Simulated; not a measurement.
`NC[SiH2]Cl` + `C#CS` → `C#CSCN` + `[SiH3]Cl`  (substitution at a C–Si bond)

Isolated molecules relaxed with PBE0-D4/def2-TZVP; ΔE leaves out vibrations. CBS: MP2 limit from def2 TZ/QZ plus the TZ coupled-cluster correction, frozen cores. This one scheme is used for every species. DFT in def2-TZVPP. HSE06 is defined as in plane-wave codes. Each species was taken in one conformer, which may not be the lowest.

`NC[SiH2]Cl`:

Cartesian coordinates in Å:
```
N -0.853 -1.175 0.418
C -0.547 -0.092 -0.504
Si 1.119 0.657 -0.102
Cl 1.072 1.325 1.853
H -1.753 -1.590 0.212
H -0.888 -0.836 1.371
H -1.299 0.712 -0.556
H -0.457 -0.496 -1.520
H 1.393 1.830 -0.969
H 2.213 -0.335 -0.203
```

`C#CS`:

Cartesian coordinates in Å:
```
C 0.589 0.129 1.095
C 0.189 -0.095 -0.017
S -0.248 -0.474 -1.594
H 0.932 0.333 2.082
H -1.462 0.108 -1.566
```

`C#CSCN`:

```xyz
10

C     2.022   -1.380    0.156
C     1.579   -0.260    0.080
S     0.959    1.290    0.004
C    -0.789    0.869   -0.498
N    -1.525    0.030    0.373
H     2.432   -2.361    0.209
H    -1.257    1.852   -0.586
H    -0.719    0.421   -1.489
H    -1.098   -0.885    0.450
H    -1.606    0.423    1.301
```

`[SiH3]Cl`:

Cartesian coordinates in Å:
```
Si -0.114 0.053 0.027
Cl 1.701 -0.802 -0.410
H -0.103 1.453 -0.457
H -0.310 0.016 1.495
H -1.175 -0.721 -0.655
```

```csv
level,ΔE (kJ/mol),difference from CCSD(T)/CBS
revPBE-D4,1.1,-10.6
r2SCAN-D4,4.2,-7.5
r2SCANh-D4,6.0,-5.7
r2SCAN0-D4,8.4,-3.3
HSE06-D4,7.9,-3.8
ωB97X-V,11.9,0.2
ωB97M-V,13.7,2.0
CCSD/def2-SVP,13.9,2.2
MP2/def2-TZVPP,7.9,-3.8
SCS-MP2/def2-TZVPP,8.7,-3.0
CCSD/def2-TZVPP,14.6,2.9
CCSD(T)/def2-TZVPP,11.1,-0.6
HF/def2-QZVPP,13.3,1.6
HF/CBS(def2),13.3,1.6
MP2/CBS(def2),8.5,-3.2
CCSD/CBS(def2),15.2,3.5
CCSD(T)/CBS,11.7,0
```

Largest T1 diagnostic among the species: 0.013.

From r2SCAN to r2SCAN0 (25 % exact exchange), in def2-TZVPP and without D4, ΔE moves by +4.3 kJ/mol. Leaving LDA and LC-ωPBE aside and taking each functional with its dispersion term where it has one, the values spread over 12.6 kJ/mol, from revPBE-D4 to ωB97M-V.

CCSD(T)/CBS has its own doubt, a few kJ/mol and more with outer-core shells, so smaller differences from it don't rank the levels.

Wall times of runs on species here (5 to 10 atoms): revPBE-D4/def2-TZVPP single point (4 runs), 0.95 to 2.6 s each; PBE-D4/def2-TZVPP single point (4 runs), 1.1 to 3 s each; r2SCAN-D4/def2-TZVPP single point (4 runs), 2.9 to 4.5 s each; B97M-V/def2-TZVPP single point (4 runs), 3.9 to 7 s each; MP2/def2-QZVPP single point (2 runs), 19 to 23 s each; PBE0-D4/def2-TZVP vibrational analysis (4 runs), 13 s to 2.4 min each. They ran on 2 to 4 threads of Intel Xeon Platinum 8581C (where recorded). Some hosts were shared, so the times are rough. The program was a development build.
